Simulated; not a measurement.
Molecule: C2H8NSi (charge -1, singlet). It need not be the lowest isomer of its formula. Whether it binds its extra electron was not tested at this geometry. 
Coordinates optimised at B3LYP-D3(BJ)/def2-TZVP:
```xyz
12

Si    -0.5091    -0.9657    -0.9225
N     -0.1291     0.3681     0.3349
C      0.6015     1.4806    -0.2097
H      0.0725     1.8870    -1.0764
H      0.7041     2.2894     0.5330
H      1.6314     1.2247    -0.5479
C      0.5114    -0.1274     1.5232
H      0.6133     0.6683     2.2800
H     -0.0855    -0.9322     1.9618
H      1.5327    -0.5370     1.3506
H     -1.5136    -0.1171    -1.7363
H     -1.6000    -1.6595    -0.0741
```
Charge -1, spin multiplicity 1.

Basis-set convergence of Hartree-Fock and MP2 correlation energies (hartree) with the program. Valence correlation only, unless marked. No spin-orbit coupling. No relativistic terms. This anion needs diffuse functions, which these sets lack.

```
basis        functions       E(HF)  E(corr, MP2)
-----------  ---------  ----------  ------------
cc-pV(D+d)Z        105  -423.73105      -0.57727
cc-pV(T+d)Z        241           ?             ?
```

Q: Complete the blanks.

A: 
- cc-pV(T+d)Z, E(HF): -423.78685
- cc-pV(T+d)Z, E(corr, MP2): -0.71356
